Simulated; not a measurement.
Computed with an electronic-structure code on PBE0-D4/def2-TZVP structures; ΔE is electronic, products minus reactants. CCSD(T)/CBS adds triple-zeta CCSD(T) − MP2 to the extrapolated MP2 energy (def2 sets, frozen cores). Functionals use def2-TZVPP. B3LYP here is the variant with VWN-RPA as its local correlation; programs differ in this. For Se outer-core shells are correlated without core-valence functions, which leaves a few kJ/mol of doubt a bond. Scalar relativity is left out up to krypton. Each species was taken in one conformer, which may not be the lowest.

Consider the redistribution: `FCO[SiH2][SeH]` + `C[SiH2][Zn][NH2]` → `C[SiH2][SiH2][SeH]` + `[NH2][Zn][O]CF`.

```tsv
level	ΔE (kcal/mol)
PBE0-D4	13.6
B3LYP-D4	15.2
PBE	13.6
HF/CBS(def2)	14.9
```

(1) What does CCSD(T)/CBS give? (Best estimate.)

Largest T1 diagnostic among the species: 0.015.

Results:

(1) The calculation gave: +13.6 kcal/mol. The listed levels differ from it by 0.0, 1.6, 0.0, 1.3 kcal/mol.

In def2-TZVPP, CCSD(T) changes the Hartree–Fock value by −2.2 kcal/mol (the triples alone add −0.4 kcal/mol) and MP2 changes it by −1.1 kcal/mol.

CCSD(T)/CBS has its own doubt, a few kJ/mol and more with outer-core shells, so smaller differences from it don't rank the levels.

Wall-clock times of runs on species here: PBE0-D4/def2-TZVP vibrational analysis (2 runs), 53 s to 4.9 min each. They ran on 2 to 4 threads of AMD EPYC 7R13 or Intel Xeon at 2.5 GHz, plus one NVIDIA H100 GPU for one of the runs. Shared hosts and GPUs; development build.
